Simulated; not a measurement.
CH₆ClFOSi₂, SMILES C[Si@@](O)(Cl)[SiH2]F.

Geometry: B3LYP-D3(BJ)/def2-SVP. The structure was generated by enumeration; whether it is a known compound was not checked. Other conformers were not sampled.

Two levels are set side by side: PBE/def2-SVPD and PBE0/def2-SVPD. Energy differences of separate SCF runs at the same geometry; the states with an electron removed or added have multiplicity 2 and 2. Differences are taken from unrounded values.

```
quantity                            PBE
---------------------------------  ----
vertical ionisation energy (eV)    9.57
vertical singlet–triplet gap (eV)  4.90
```

Task: These are the PBE values. What does PBE0 give? (Estimate from the structure and the level; the computed values follow.)

Result: 
```tsv
quantity	PBE0	PBE minus PBE0
vertical ionisation energy (eV)	10.00	-0.44
vertical singlet–triplet gap (eV)	5.30	-0.39
```
